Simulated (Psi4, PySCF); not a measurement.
H2O4P, charge -1, singlet, at a GFN2-xTB geometry (a state made from the parent by changing its charge). Base run: BHANDHLYP/6-31G, TDDFT (PySCF).

Here is a job for PySCF.
```python
from pyscf import gto, scf, dft, tdscf

mol = gto.Mole()
mol.atom = '''
    O    -0.74627123   -0.85700620   -1.09193195
    P    -0.17183697   -0.04472792    0.01030362
    O    -0.94107958    0.41780104    1.19310824
    O     0.56483142    1.30367426   -0.64755758
    O     1.19556244   -0.84545653    0.54200151
    H     0.58890688    1.86727223    0.12063863
    H     1.40430333   -1.34845410   -0.24015474
'''
mol.basis = '6-31g'
mol.charge = -1
mol.verbose = 4
mol.build()

mf = dft.RKS(mol)
mf.xc = 'bhandhlyp'
mf.kernel()
td = mf.TDDFT()
td.nstates = 5
td.kernel()
td.analyze()
```

Programs used: Psi4, PySCF; a row that names a program was run with it.

Variants of this job, named by their change:

```tsv
change	first excitation (eV)	oscillator strength of the first	second (eV)
base	7.93	0.014	8.15
functional = camb3lyp	7.32	0.011	7.51
code = psi4	7.93	0.014	8.15
nstates = 2	7.93	0.014	8.15
guess vectors = 13 for 5 states	7.93	0.014	8.15
response = Tamm-Dancoff	7.95	0.015	8.17
functional = wb97x	7.68	0.015	7.87
nstates = 10	7.93	0.014	8.15
functional = hf	9.52	0.027	9.73
functional = b3lyp	6.77	0.008	6.96
```

An iterative solver can miss low states, so a row lists the states that it found.
